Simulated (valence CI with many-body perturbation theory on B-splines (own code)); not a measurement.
# Questions on No87+

Level of theory: relativistic CI+MBPT: five valence electrons over a frozen Dirac-Fock core [Ne], a basis of 11 s, 11 p, 10 d, 8 f, 5 g, 2 h functions for each j, with the one-electron correlation potential Σ1 (screened to all orders), the two-electron term Σ2, the three-electron term Σ3, Breit, model QED; selected single and double excitations, second order for the rest, scaled by the run's own slope (own B-spline code, finite nucleus).

The last digits are not significant, and no measured levels were compared; by estimate large intervals hold to a few tenths of a per cent, small ones and those within an open d or f shell to about a per cent. Among the levels kept, up to 3500 cm⁻¹ of a level comes from second order outside the variational space, and about a tenth of that is noise between levels of different J, which matters for small intervals.

Levels are named by their leading jj configuration (3d3/2^4 stands for four electrons in 3d with j = 3/2), which in mixed levels can hold well under half, so a name can repeat and another be missing.

Rates and lifetimes use the calculated energies. Strong lines usually hold to 10 to 20 %, long lifetimes can be off by a factor of two.

(1) What is the ground level?

(2) Where does the other parity begin?

(3) Name the longest-lived excited levels whose lifetime is computed, and their main decay.

(4) Among levels below 351.62 Ry, which E1 lines absorb most strongly from the ground level?

(5) What is the ionisation energy?

(6) How well does LS coupling describe the low levels?

Results:

(1) (3s^2 3p1/2^2 3p3/2) J=3/2, composition 49 % 3s2 3p3 2P° + 28 % 3s2 3p3 2D° + 23 % 3s2 3p3 4S°, g = 1.312.

(2) At (3s^2 3p1/2^2 3d3/2) J=3/2, 25.67 Ry.

(3) (3s^2 3p1/2 3p3/2 3d5/2) J=9/2 at 181.49 Ry lives 391 ps, mostly by E2 to (3s^2 3p1/2^2 3d5/2) J=5/2; (3s^2 3p1/2 3p3/2 3d3/2) J=7/2 at 155.24 Ry lives 115 ps, mostly by E1 to (3s^2 3p1/2 3p3/2^2) J=5/2.

(4) to (3s^2 3p1/2 3p3/2 3d3/2) J=3/2 at 0.5652 nm, f = 0.673; to (3s^2 3p1/2 3p3/2 3d3/2) J=5/2 at 0.5731 nm, f = 0.457; to (3s^2 3p1/2 3p3/2 3d3/2) J=1/2 at 0.5671 nm, f = 0.225.

(5) 12979 eV; NIST lists 12980 ± 250 eV (theoretical).

(6) Among the lowest 20 levels the leading LS term, summed over configurations, holds 48 % on average. For single configurations the figures are 45 % in LS and 89 % in jj coupling. Terms mix most in the J = 7/2 level at 177.54 Ry, where the leading one holds 28 %.

A run of the calculation behind this needed 2.4 min on one thread of Arm Neoverse V1. The host was shared with other jobs.
